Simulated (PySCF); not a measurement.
Molfile (atoms numbered from 1):
```
C3H10BFS
     RDKit          3D

 16 15  0  0  0  0  0  0  0  0999 V2000
   -0.9774   -1.5155    0.7464 B   0  0  0  0  0  0  0  0  0  0  0  0
   -0.8313    0.4226    0.7484 S   0  0  0  0  0  0  0  0  0  0  0  0
   -1.4460    0.9244   -0.8679 C   0  0  0  0  0  0  0  0  0  0  0  0
    0.9303    0.8131    0.6119 C   0  0  0  0  0  0  0  0  0  0  0  0
    1.7270   -0.0774   -0.3177 C   0  0  0  0  0  0  0  0  0  0  0  0
    3.0178    0.3873   -0.3389 F   0  0  0  0  0  0  0  0  0  0  0  0
   -2.1793   -1.6726    0.8842 H   0  0  0  0  0  0  0  0  0  0  0  0
   -0.3296   -1.8313    1.7325 H   0  0  0  0  0  0  0  0  0  0  0  0
   -0.5294   -1.9072   -0.3191 H   0  0  0  0  0  0  0  0  0  0  0  0
   -1.2913    2.0028   -1.0075 H   0  0  0  0  0  0  0  0  0  0  0  0
   -0.9651    0.3436   -1.6658 H   0  0  0  0  0  0  0  0  0  0  0  0
   -2.5213    0.7027   -0.8637 H   0  0  0  0  0  0  0  0  0  0  0  0
    1.3203    0.7304    1.6375 H   0  0  0  0  0  0  0  0  0  0  0  0
    1.0140    1.8678    0.3071 H   0  0  0  0  0  0  0  0  0  0  0  0
    1.7187   -1.1190    0.0347 H   0  0  0  0  0  0  0  0  0  0  0  0
    1.3273   -0.0538   -1.3450 H   0  0  0  0  0  0  0  0  0  0  0  0
  2  1  1  6
  2  3  1  0
  2  4  1  0
  4  5  1  0
  5  6  1  0
  1  7  1  0
  1  8  1  0
  1  9  1  0
  3 10  1  0
  3 11  1  0
  3 12  1  0
  4 13  1  0
  4 14  1  0
  5 15  1  0
  5 16  1  0
M  CHG  2   1  -1   2   1
M  END
```

Geometry: PBE0-D3(BJ)/def2-SVP; GIAO absolute shieldings from PySCF 2.14, gas phase, non-relativistic, averaged over equivalent atoms.

At PBE0/pcSseg-1 (159 basis functions, of the order of 27 core-seconds):
| atoms | σ (ppm) |
| --- | --- |
| B1 | 130.5 |
| S2 | 508.2 |
| C5 | 106.7 |
| C4 | 148.1 |
| C3 | 158.6 |
| F6 | 429.1 |
| H15 | 26.20 |
| H16 | 26.90 |
| H13 | 28.72 |
| H14 | 29.03 |
| H10/H11/H12 | 29.21 |
| H7/H8/H9 | 29.48 |

Task: Estimate the result of repeating the calculation with mPW1PW91/pcSseg-2.

Result: 
| atoms | σ at mPW1PW91/pcSseg-2 | change |
| --- | --- | --- |
| B1 | 129.0 | -1.5 |
| S2 | 476.2 | -32.0 |
| C5 | 102.7 | -4.0 |
| C4 | 145.4 | -2.7 |
| C3 | 157.3 | -1.3 |
| F6 | 426.5 | -2.6 |
| H15 | 26.24 | +0.04 |
| H16 | 26.86 | -0.04 |
| H13 | 28.64 | -0.08 |
| H14 | 28.87 | -0.16 |
| H10/H11/H12 | 29.16 | -0.05 |
| H7/H8/H9 | 29.60 | +0.12 |

The largest change is at S2 (sulfur bonded to 2 C, B). Cost: 363 basis functions, of the order of 110 core-seconds. The order of the carbon signals is the same at both levels.
